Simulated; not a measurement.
A set of 12 reactions (redistribution), with CCSD(T)/CBS values in kJ/mol:

```tsv
reaction	ΔE
`CO[SiH](O)Br` + `O[SiH2]O[SiH2][SiH3]` → `CO[SiH](O)O[SiH2]O` + `[SiH3][SiH2]Br`	-28.3
`[GeH3][GeH2][SiH2][GeH2][GeH3]` + `[SiH3][GeH2][SiH2][GeH2][SiH3]` → 2 `[SiH3][GeH2][SiH2][GeH2][GeH3]`	0.0
`S[SiH2][SiH2]CCl` + `O[SiH2][GeH3]` → `S[SiH2][GeH3]` + `O[SiH2][SiH2]CCl`	0.5
`C=C=NB(C)C` + `BCO[SiH3]` → `CB(C)O[SiH3]` + `BCN=C=C`	-57.7
`[CH3][Cd][CH3]` + `[F][Nb]([F])(=[S])[Cl]` → `[CH3][Cd][F]` + `[CH3][Nb]([F])(=[S])[Cl]`	79.1
`S[SiH2][SiH2]CCl` + `[SiH3]SS` → `[SiH3]S[SiH2]S` + `S[SiH2]CCl`	-173.4
`C[O][GeH]([SH])[Cl]` + `[OH][GeH2][F]` → `[SH][GeH2][Cl]` + `C[O][GeH]([OH])[F]`	-8.2
`C[Si@H](F)[C@@H](F)Cl` + `BCS` → `C[SiH](F)S` + `BCC(F)Cl`	-120.5
`[SiH3][SiH2][O][SnH3]` + `N[SiH2]OC[SiH3]` → `[SiH3]C[O][SnH3]` + `N[SiH2]O[SiH2][SiH3]`	-2.7
`[GeH3][GeH2][SiH2][GeH2][GeH3]` + `Cl[SiH2][SiH2][GeH3]` → `[Cl][GeH2][GeH3]` + `[GeH3][SiH2][SiH2][SiH2][GeH2][GeH3]`	35.4
`[SH][GaH][SH]` + `C[SiH2]C(O)F` → `[OH][GaH][SH]` + `C[SiH2]C(F)S`	15.6
`[OH][Al]([OH])[OH]` + `C[B-]1(F)OC(C(F)(F)F)=CC(C(F)(F)F)=[O+]1` → `[OH][Al-]1([OH])[O]C(C(F)(F)F)=CC(C(F)(F)F)=[O+]1` + `CB(O)F`	-115.7
```

Gas-phase electronic energies from the program, PBE0-D4/def2-TZVP geometries. CCSD(T)/CBS adds triple-zeta CCSD(T) − MP2 to the extrapolated MP2 energy (def2 sets, frozen cores). Functionals use def2-TZVPP. B3LYP here is the variant with VWN-RPA as its local correlation; programs differ in this. def2 core potentials past Kr. For Br, Cd, Ga, Ge, Nb, Sn outer-core shells are correlated without core-valence functions, which leaves a few kJ/mol of doubt a bond. Scalar relativity is left out up to krypton. One conformer a species, not always the lowest.

**Question.** Give the mean, mean absolute and largest difference (level minus CCSD(T)/CBS, kJ/mol) for: PBE-D4, r2SCAN-D4, B3LYP-D4, ωB97X-V, ωB97M-V, B2PLYP, r2SCAN, PBE0, B3LYP, HF/def2-TZVPP, CCSD(T)/def2-TZVPP, HF/def2-QZVPP, SCS-MP2/def2-QZVPP, MP2/CBS(def2). (Estimate.)

**Answer.** The program gave:
```csv
level,mean,mean absolute,largest
PBE-D4,4.3,6.6,19.2
r2SCAN-D4,1.4,3.5,10.4
B3LYP-D4,1.9,5.4,10.4
ωB97X-V,1.3,2.7,8.7
ωB97M-V,1.1,2.2,9.4
B2PLYP,2.2,3.0,10.9
r2SCAN,1.7,3.4,11.0
PBE0,3.2,4.8,12.3
B3LYP,3.8,5.8,15.6
HF/def2-TZVPP,-1.7,6.9,-29.2
CCSD(T)/def2-TZVPP,1.0,1.9,10.3
HF/def2-QZVPP,-2.3,7.2,-31.1
SCS-MP2/def2-QZVPP,-0.2,2.0,-7.2
MP2/CBS(def2),-0.5,3.7,-14.3
```

The largest T1 diagnostic in the set is 0.023, for `[F][Nb]([F])(=[S])[Cl]` (customary mark 0.02).

CCSD(T)/CBS is a level of theory with its own doubt, and the functionals carry their triple-zeta basis error, so these figures describe this set and don't rank the functionals.

Wall-clock times of runs on species here (5 to 20 atoms): PBE-D4/def2-TZVPP single point (45 runs), 1.2 to 6 s each on 2 to 11 threads, plus one NVIDIA H100 GPU for 8 of the runs; B3LYP-D4/def2-TZVPP single point (45 runs), 1.4 to 12 s each on 2 to 11 threads, plus one NVIDIA H100 GPU for 8 of the runs; wB97M-V/def2-TZVPP single point (45 runs), 3.1 to 31 s each on 2 to 11 threads, plus one NVIDIA H100 GPU for 8 of the runs; PBE0-D4/def2-TZVP vibrational analysis (23 runs), 31 s to 5.7 min each on 2 to 4 threads. They ran on various AMD EPYC, Arm Neoverse and Intel Xeon processors (where recorded). Some hosts and some GPUs were shared with other jobs. The program was a development build.
